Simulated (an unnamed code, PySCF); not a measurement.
Gas-phase reaction (SMILES): C[SiH](Cl)N[SiH3] → C[Si](Cl)N[SiH3] + H atom; the H-Si bond at the site shown breaks (other sites are not compared here).

Geometries: B3LYP-D3(BJ)/def2-TZVP minima from the unnamed code, one conformer each, not searched for the lowest. Valence correlation only, unless marked. Open shells are spin-unrestricted. No spin-orbit coupling. Non-relativistic. CBS(X,Y): correlation extrapolated as X^-3; Hartree-Fock from the larger set. Thermal terms are rigid-rotor harmonic-oscillator values from B3LYP-D3(BJ) frequencies (unnamed code or PySCF) at 298.15 K and 1 atm. 1 Eh = 627.5095 kcal/mol. Atoms have translation alone.

```tsv
species	E, CCSD(T)/CBS(cc-pV(T+d)Z,cc-pV(Q+d)Z) (unnamed code) (Eh)	E, PBE0-D4/def2-TZVPD (unnamed code + dftd4) (Eh)	H - E (Eh)
C[SiH](Cl)N[SiH3]	-1135.61151	-1136.54432	0.09904
C[Si](Cl)N[SiH3]	-1134.95414	-1135.89574	0.08961
H atom	-0.49995	-0.50104	0.00236
```

**Question.** Work out ΔE and ΔH at 298.15 K at the first level, then ΔH at the second.

**Answer.** 
1. ΔE = [(-1134.95414) + (-0.49995)] - [(-1135.61151)] = 0.15742 Eh = 98.8 kcal/mol at CCSD(T)/CBS(cc-pV(T+d)Z,cc-pV(Q+d)Z).
2. The terms H - E add up to -0.00707 Eh, so ΔH = (0.15742 + (-0.00707))×627.5095 = 94.3 kcal/mol.
3. At PBE0-D4/def2-TZVPD the same steps give ΔE = 92.6 and ΔH = 88.1 kcal/mol, a shift of -6.2 from the first level.
4. These values are not checked against measurement here, since the tables used lack a sound gas-phase enthalpy of formation for at least one species.
